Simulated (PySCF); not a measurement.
These are PBE-D3(BJ)/def2-TZVP // B3LYP-D3(BJ)/def2-TZVP (PySCF) values and carry that method's errors. Gas-phase values, no solvent. One relaxed conformer stands for a flexible species; it need not be the lowest. Excitations are Tamm–Dancoff values on a coarser integration grid. The basis has no diffuse functions, so Rydberg states are missing or too high.

Reference species (SMILES): `COC1CC1` (C–O–C–C torsion 83°) (neutral, multiplicity 1).

The HOMO is -5.71 eV. The T1 excitation (TDA) comes out as 6.30 eV.

Changed species: `[AlH2][CH]1CC1` (X = AlH2; the reference has X = methoxy).

**Question.** What does the change do to the HOMO and T1 excitation (TDA)?

**Answer.** the HOMO falls by 0.70 eV, to -6.41 eV; the T1 excitation (TDA) drops by 2.08 eV, to 4.22 eV.
